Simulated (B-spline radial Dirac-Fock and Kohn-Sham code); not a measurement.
# Magnetic form factor of the 5f shell of Fm⁹⁺

System: fermium as Fm⁹⁺ in the configuration [Rn] 5f5.

These are calculated numbers from a radial atomic solver; the model is Dirac-Fock orbitals of the configuration average with a finite nucleus. ⟨j_K⟩ is the integral of the 5f radial density with the spherical Bessel function j_K(4πsr), s = sin θ/λ.

Hund's rules give S = 5/2, L = 5, J = 5/2 for 5f5, so g = 0.286, and the dipole approximation is F = ⟨j0⟩ + C₂⟨j2⟩ with C₂ = (2 − g)/g = 6.000.

```
s (Å⁻¹)     ⟨j0⟩     ⟨j2⟩    ⟨j4⟩    ⟨j6⟩  F (dipole)
      0   1.0000   0.0000  0.0000  0.0000      1.0000
   0.08   0.9571   0.0170  0.0001  0.0000      1.0592
   0.09   0.9460   0.0214  0.0002  0.0000      1.0742
   0.11   0.9203   0.0313  0.0004  0.0000      1.1083
   0.13   0.8904   0.0428  0.0008  0.0000      1.1472
   0.16   0.8385   0.0623  0.0017  0.0000      1.2121
   0.19   0.7797   0.0837  0.0032  0.0001      1.2817
   0.24   0.6712   0.1210  0.0074  0.0003      1.3974
   0.28   0.5796   0.1501  0.0126  0.0007      1.4799
   0.34   0.4434   0.1878  0.0235  0.0018      1.5701
   0.42   0.2800   0.2208  0.0430  0.0050      1.6050
    0.5   0.1510   0.2308  0.0655  0.0108      1.5357
   0.61   0.0367   0.2114  0.0945  0.0228      1.3050
   0.74  -0.0200   0.1593  0.1163  0.0408      0.9356
   0.89  -0.0228   0.0922  0.1194  0.0605      0.5306
   1.08   0.0051   0.0299  0.0977  0.0749      0.1845
    1.3   0.0304  -0.0017  0.0598  0.0735      0.0200
   1.58   0.0350  -0.0035  0.0211  0.0541      0.0141
```

Radial moments of the shell: ⟨r²⟩ = 0.9298, ⟨r⁴⟩ = 1.387, ⟨r⁶⟩ = 3.085 in powers of bohr.
